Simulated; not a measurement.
Results of a calculation; reference values are marked as such.
Problem. These are the eigenvalues of the occupied orbitals of an atom or ion with whole-number occupations (eV). Level of theory: Dirac Kohn-Sham, PBE, spin-unpolarised, spherical densities, point nucleus (a radial shooting solver on a logarithmic mesh with Libxc functionals).

orbital  eigenvalue
1s1/2     -170165.4
2s1/2     -33817.55
2p1/2     -32716.25
2p3/2     -24295.72
3s1/2     -8930.818
3p1/2     -8440.196
3p3/2     -6424.588
3d3/2     -5715.691
3d5/2     -5353.554
4s1/2     -2476.614
4p1/2     -2248.256
4p3/2     -1684.767
4d3/2     -1344.950
4d5/2     -1250.128
4f5/2     -802.9412
4f7/2     -775.6105
5s1/2     -606.2959
5p1/2     -508.8590
5p3/2     -354.0326
5d3/2     -216.5928
5d5/2     -194.2767
6s1/2      -96.5988
6p1/2      -64.8086
6p3/2      -37.1640
5f5/2      -36.9261
5f7/2      -32.8506
7s1/2       -7.1158
6d3/2       -4.9817
6d5/2       -3.4031

Which element is it, and in what charge state? The configuration may be excited. Open shells, if any, fill j = l - 1/2 first.

Solution. Z = 107, bohrium, charge 0: Bh in [Rn] 5f14 6d5 7s2. The list shows which subshells hold electrons but not how many an open one holds; the 1s level, -6253.5 hartree, gives Z - s = 111.8 by -(Z - s)^2/2, which with screening and relativity narrows Z to a few neighbours, and the depths of the outer levels then fix element, charge and occupations together.

The run behind this took 0.25 s (wall time) on one thread (processor not recorded).
